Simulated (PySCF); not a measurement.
C2H9AlO3, singlet, at a GFN2-xTB geometry (such geometries of metal compounds can be far from the true shape); B3LYP/6-31G, ddCOSMO(dimethylsulfoxide) (PySCF).

Here is a job for PySCF.
```python
from pyscf import gto, scf, dft, solvent

mol = gto.Mole()
mol.atom = '''
    Al   -0.306641   -0.901589    0.489075
    H     0.657992   -2.018232    0.134391
    O    -0.128597   -0.274073    2.014140
    H    -0.010817   -0.049616    2.923098
    O    -1.760455   -0.956816   -0.307877
    H    -2.594250   -1.113800   -0.721013
    C     1.681667    0.355182   -1.414970
    O     0.587584    0.526340   -0.557021
    C     0.087263    1.836459   -0.508177
    H     2.529740    0.970947   -1.095750
    H     1.949922   -0.697424   -1.355638
    H     1.415199    0.610030   -2.446573
    H    -0.256563    2.163038   -1.495703
    H     0.847919    2.533125   -0.138669
    H    -0.754640    1.809125    0.182822
'''
mol.basis = '6-31g'
mol.charge = 0
mol.spin = 0
mol.verbose = 4
mol.build()

mf = dft.RKS(mol)
mf.xc = 'b3lyp'
mf = mf.ddCOSMO()
mf.with_solvent.eps = 46.826
mf.kernel()
```

**Question.** Predict the main parts of the log of this PySCF run.

**Answer.** 
```
PySCF version 2.14.0

[INPUT] verbose = 4
[INPUT] num. atoms = 15
[INPUT] num. electrons = 58
[INPUT] charge = 0
[INPUT] spin (= nelec alpha-beta = 2S) = 0
[INPUT] symmetry False subgroup None
[INPUT] Mole.unit = angstrom
[INPUT] Symbol           X                Y                Z      unit          X                Y                Z       unit  Magmom
[INPUT]  1 Al    -0.306641000000  -0.901589000000   0.489075000000 AA   -0.579467508563  -1.703756286920   0.924217804372 Bohr   0.0
[INPUT]  2 H      0.657992000000  -2.018232000000   0.134391000000 AA    1.243424672155  -3.813905735833   0.253962183606 Bohr   0.0
[INPUT]  3 O     -0.128597000000  -0.274073000000   2.014140000000 AA   -0.243013110441  -0.517922908138   3.806172976531 Bohr   0.0
[INPUT]  4 H     -0.010817000000  -0.049616000000   2.923098000000 AA   -0.020441167489  -0.093760651396   5.523854655264 Bohr   0.0
[INPUT]  5 O     -1.760455000000  -0.956816000000  -0.307877000000 AA   -3.326777804621  -1.808120191602  -0.581803210053 Bohr   0.0
[INPUT]  6 H     -2.594250000000  -1.113800000000  -0.721013000000 AA   -4.902421998653  -2.104776957541  -1.362517102251 Bohr   0.0
[INPUT]  7 C      1.681667000000   0.355182000000  -1.414970000000 AA    3.177890062719   0.671196704375  -2.673905774476 Bohr   0.0
[INPUT]  8 O      0.587584000000   0.526340000000  -0.557021000000 AA    1.110372835176   0.994638448404  -1.052617135631 Bohr   0.0
[INPUT]  9 C      0.087263000000   1.836459000000  -0.508177000000 AA    0.164903170808   3.470404548993  -0.960315352803 Bohr   0.0
[INPUT] 10 H      2.529740000000   0.970947000000  -1.095750000000 AA    4.780515766357   1.834823911468  -2.070667400992 Bohr   0.0
[INPUT] 11 H      1.949922000000  -0.697424000000  -1.355638000000 AA    3.684818544264  -1.317940352699  -2.561784544053 Bohr   0.0
[INPUT] 12 H      1.415199000000   0.610030000000  -2.446573000000 AA    2.674338521758   1.152789627768  -4.623352913756 Bohr   0.0
[INPUT] 13 H     -0.256563000000   2.163038000000  -1.495703000000 AA   -0.484833803697   4.087549417027  -2.826469033690 Bohr   0.0
[INPUT] 14 H      0.847919000000   2.533125000000  -0.138669000000 AA    1.602334685815   4.786912489289  -0.262046431967 Bohr   0.0
[INPUT] 15 H     -0.754640000000   1.809125000000   0.182822000000 AA   -1.426062922642   3.418750775104   0.345483509545 Bohr   0.0

nuclear repulsion = 331.315014491551
number of shells = 50
number of NR pGTOs = 192
number of NR cGTOs = 76
basis = 6-31g
ecp = {}

******** <class 'pyscf.solvent._attach_solvent.ddCOSMORKS'> ********
method = ddCOSMORKS
initial guess = minao
damping factor = 0
level_shift factor = 0
DIIS = <class 'pyscf.scf.diis.CDIIS'>
diis_start_cycle = 1
diis_space = 8
diis_damp = 0
SCF conv_tol = 1e-09
SCF conv_tol_grad = None
SCF max_cycles = 50
direct_scf = True
direct_scf_tol = 1e-13
XC library pyscf.dft.libxc version 7.1.2
    S. Lehtola, C. Steigemann, M. J. T. Oliveira, and M. A. L. Marques,  SoftwareX 7, 1–5 (2018)
XC functionals = b3lyp
    P. J. Stephens, F. J. Devlin, C. F. Chabalowski, and M. J. Frisch,  J. Phys. Chem. 98, 11623 (1994)
radial grids:
    Treutler-Ahlrichs [JCP 102, 346 (1995); DOI:10.1063/1.469408] (M4) radial grids

becke partition: Becke, JCP 88, 2547 (1988); DOI:10.1063/1.454033
pruning grids: <function nwchem_prune>
grids dens level: 3
symmetrized grids: False
atomic radii adjust function: <function treutler_atomic_radii_adjust>
small_rho_cutoff = 0
******** <class 'pyscf.solvent.ddcosmo.ddCOSMO'> ********
lebedev_order = 17 (110 grids per sphere)
lmax = 6
eta = 0.1
eps = 46.826
frozen = False
equilibrium_solvation = False
radial grids:
    Treutler-Ahlrichs [JCP 102, 346 (1995); DOI:10.1063/1.469408] (M4) radial grids

becke partition: Becke, JCP 88, 2547 (1988); DOI:10.1063/1.454033
pruning grids: <function nwchem_prune>
grids dens level: 3
symmetrized grids: False
atomic radii adjust function: <function treutler_atomic_radii_adjust>
Set gradient conv threshold to 3.16228e-05
Initial guess from minao.
tot grids = 177936
tot grids = 177934
ddCOSMO E_diel = -0.000344900906752837
Solvent Energy = -0.000344900906752837
init E= -550.212914600969
  HOMO = -0.340861090168805  LUMO = -0.0286430452876032  gap/eV = 8.49589
ddCOSMO E_diel = -0.0199493034085103
Solvent Energy = -0.0199493034085103
cycle= 1 E= -549.458999108591  delta_E= 0.754  |g|= 1.21  |ddm|= 3.27
  HOMO = -0.0709858196350097  LUMO = 0.0822442769721305  gap/eV = 4.16960
ddCOSMO E_diel = -0.0136458119430044
Solvent Energy = -0.0136458119430044
cycle= 2 E= -548.958470396939  delta_E= 0.501  |g|= 1.98  |ddm|= 2.42
  HOMO = -0.272171100304812  LUMO = 0.0372389166803804  gap/eV = 8.41948
ddCOSMO E_diel = -0.0146321228529931
Solvent Energy = -0.0146321228529931
cycle= 3 E= -549.728344705362  delta_E= -0.77  |g|= 0.0907  |ddm|= 1.71
  HOMO = -0.270838102841616  LUMO = 0.0406902915029337  gap/eV = 8.47712
ddCOSMO E_diel = -0.0150831583549643
Solvent Energy = -0.0150831583549643
cycle= 4 E= -549.729194225129  delta_E= -0.00085  |g|= 0.0725  |ddm|= 0.131
  HOMO = -0.270807771263042  LUMO = 0.0413572021645134  gap/eV = 8.49444
ddCOSMO E_diel = -0.0148090159158923
Solvent Energy = -0.0148090159158923
cycle= 5 E= -549.7301951776  delta_E= -0.001  |g|= 0.00849  |ddm|= 0.057
  HOMO = -0.270223241052618  LUMO = 0.0415386166285394  gap/eV = 8.48347
ddCOSMO E_diel = -0.014798843759679
Solvent Energy = -0.014798843759679
cycle= 6 E= -549.730209894057  delta_E= -1.47e-05  |g|= 0.0027  |ddm|= 0.00767
  HOMO = -0.270165473189129  LUMO = 0.0415103702637423  gap/eV = 8.48113
ddCOSMO E_diel = -0.0147900973689212
Solvent Energy = -0.0147900973689212
cycle= 7 E= -549.730211741395  delta_E= -1.85e-06  |g|= 0.000237  |ddm|= 0.00246
  HOMO = -0.270237254839594  LUMO = 0.041491317876982  gap/eV = 8.48257
ddCOSMO E_diel = -0.0147919869661002
Solvent Energy = -0.0147919869661002
cycle= 8 E= -549.730211759759  delta_E= -1.84e-08  |g|= 4.13e-05  |ddm|= 0.000362
  HOMO = -0.270235050362471  LUMO = 0.0414920674751438  gap/eV = 8.48253
ddCOSMO E_diel = -0.0147917996154568
Solvent Energy = -0.0147917996154568
cycle= 9 E= -549.730211759882  delta_E= -1.24e-10  |g|= 3.73e-05  |ddm|= 5.86e-05
  HOMO = -0.270234050017168  LUMO = 0.041492424250926  gap/eV = 8.48251
ddCOSMO E_diel = -0.0147917440182084
Solvent Energy = -0.0147917440182084
cycle= 10 E= -549.730211760143  delta_E= -2.61e-10  |g|= 2.6e-06  |ddm|= 2.72e-05
  HOMO = -0.270233748212773  LUMO = 0.041492618007009  gap/eV = 8.48251
ddCOSMO E_diel = -0.0147917493938671
Solvent Energy = -0.0147917493938671
Extra cycle  E= -549.730211760144  delta_E= -9.09e-13  |g|= 3.84e-06  |ddm|= 4.66e-06
converged SCF energy = -549.730211760144
```
